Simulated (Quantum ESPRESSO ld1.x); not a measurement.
Q: The aim is the einsteinium ion Es3+ in [Rn] 5f10. This ld1.x (Quantum ESPRESSO 7.5) run was made with `OMP_NUM_THREADS=1 ld1.x < ld1.in > ld1.out`. Can the result be used? Name any fault.

```
 &input
    zed=99.0,
    iswitch=1,
    rel=2,
    dft='BLYP',
    config='[Rn] 5f10 7p4',
    lsmall=.true.,
    prefix='ld1',
    max_out_wfc=37,
    file_charge='ld1.rho',
 /
```

Output (excerpt):

```
     Program LD1 v.7.5 starts

 classical turning point too close to mesh           7           1           1
 classical turning point too close to mesh           7           1          -2   [5 such lines]
 state nlj           7           1   1.5000000000000000       not converged   [86 such lines]
 state nlj           6           1  0.50000000000000000       not converged   [6 such lines]
 classical turning point too close to mesh           7           1           1
 classical turning point too close to mesh           7           1          -2   [2 such lines]
 state nlj           5           3   2.5000000000000000       not converged   [55 such lines]
 state nlj           7           1  0.50000000000000000       not converged   [7 such lines]
     Message from routine scf:
     warning: convergence not achieved
     --------------------------- All-electron run ----------------------------

     dirac relativistic calculation

     atomic number is 99.00
     dft =BLYP   lsd =0 sic =0 latt =0  beta=0.20 tr2=1.0E-14
     Exchange-correlation= BLYP
                           (   1   3   1   3   0   0   0)
     mesh =2151 r(mesh) =  99.97100 a.u. xmin = -8.00 dx = 0.00800
     1 Ry =  13.60569312 eV, c = 137.03599908

     n l j   nl                  e(Ry)          e(Ha)          e(eV)
     Spin orbit split results
     1 0 0.5 1S 1( 2.00)    -10215.5251     -5107.7625   -138989.2992
     2 0 0.5 2S 1( 2.00)     -1963.2931      -981.6466    -26711.9636
     2 1 0.5 2P 1( 2.00)     -1896.4206      -948.2103    -25802.1166
     2 1 1.5 2P 1( 4.00)     -1487.8458      -743.9229    -20243.1728
     3 0 0.5 3S 1( 2.00)      -507.1456      -253.5728     -6900.0675
     3 1 0.5 3P 1( 2.00)      -476.9585      -238.4793     -6489.3515
     3 1 1.5 3P 1( 4.00)      -380.9961      -190.4980     -5183.7158
     4 0 0.5 4S 1( 2.00)      -134.8249       -67.4125     -1834.3863
     4 1 0.5 4P 1( 2.00)      -120.9785       -60.4892     -1645.9958
     4 1 1.5 4P 1( 4.00)       -95.0441       -47.5221     -1293.1409
     3 2 1.5 3D 1( 4.00)      -335.0413      -167.5207     -4558.4696
     3 2 2.5 3D 1( 6.00)      -316.4963      -158.2482     -4306.1519
     5 0 0.5 5S 1( 2.00)       -31.1692       -15.5846      -424.0786
     5 1 0.5 5P 1( 2.00)       -25.5133       -12.7567      -347.1268
     5 1 1.5 5P 1( 4.00)       -18.8447        -9.4223      -256.3946
     4 2 1.5 4D 1( 4.00)       -73.6009       -36.8004     -1001.3910
     4 2 2.5 4D 1( 6.00)       -68.9806       -34.4903      -938.5293
     6 0 0.5 6S 1( 2.00)        -4.6299        -2.3150       -62.9931
     5 2 1.5 5D 1( 4.00)       -10.6703        -5.3352      -145.1771
     5 2 2.5 5D 1( 6.00)        -9.6814        -4.8407      -131.7221
     4 3 2.5 4F 1( 6.00)       -40.7239       -20.3619      -554.0765
     4 3 3.5 4F 1( 8.00)       -39.4488       -19.7244      -536.7288
     6 1 0.5 6P 1( 2.00)        -2.9385        -1.4693       -39.9805
     6 1 1.5 6P 1( 4.00)        -1.8700        -0.9350       -25.4422
     5 3 2.5 5F 1( 6.00)        -0.8006        -0.4003       -10.8922
     5 3 3.5 5F 1( 4.00)        -0.6619        -0.3310        -9.0063
     7 1 0.5 7P 1( 2.00)        -0.0437        -0.0219        -0.5948
     7 1 1.5 7P 1( 2.00)        -0.0616        -0.0308        -0.8384
     Averaged results
     1 0     1S 1( 2.00)    -10215.5251     -5107.7625   -138989.2992
     2 0     2S 1( 2.00)     -1963.2931      -981.6466    -26711.9636
     2 1     2P 1( 6.00)     -1624.0374      -812.0187    -22096.1541
     3 0     3S 1( 2.00)      -507.1456      -253.5728     -6900.0675
     3 1     3P 1( 6.00)      -412.9836      -206.4918     -5618.9277
     4 0     4S 1( 2.00)      -134.8249       -67.4125     -1834.3863
     4 1     4P 1( 6.00)      -103.6889       -51.8444     -1410.7592
     3 2     3D 1(10.00)      -323.9143      -161.9572     -4407.0790
     5 0     5S 1( 2.00)       -31.1692       -15.5846      -424.0786
     5 1     5P 1( 6.00)       -21.0676       -10.5338      -286.6387
     4 2     4D 1(10.00)       -70.8287       -35.4144      -963.6740
     6 0     6S 1( 2.00)        -4.6299        -2.3150       -62.9931
     5 2     5D 1(10.00)       -10.0770        -5.0385      -137.1041
     4 3     4F 1(14.00)       -39.9953       -19.9976      -544.1635
     6 1     6P 1( 6.00)        -2.2261        -1.1131       -30.2883
     5 3     5F 1(10.00)        -0.7214        -0.3607        -9.8145
     7 1     7P 1( 4.00)        -0.0557        -0.0278        -0.7572

     final scf error:  4.9E-01 reached in 201 iterations

     Etot =  -67939.848573 Ry,  -33969.924286 Ha, -924368.730505 eV

     Ekin =   87622.699621 Ry,   43811.349810 Ha, 1192167.561647 eV
     Encl = -179424.333927 Ry,  -89712.166963 Ha,-2441192.426207 eV
     Eh   =   24964.613810 Ry,   12482.306905 Ha,  339660.874437 eV
     Exc  =   -1102.828077 Ry,    -551.414038 Ha,  -15004.740382 eV
```

A: No (not converged). The line at issue: config='[Rn] 5f10 7p4'. The string holds 100 electrons for Z = 99, so the species has charge -1 and is not the one meant. The extra electrons are not bound, and the cycle does not converge. The sound input gives -34006.98 hartree.

Run times: of two timed runs behind this (1 unconverged or failed), the shorter lasted 1.6 s of wall time and the longer 6.3 s, on one thread of Intel Xeon at 2.6 GHz. The hosts were shared with other jobs, which can slow a run.
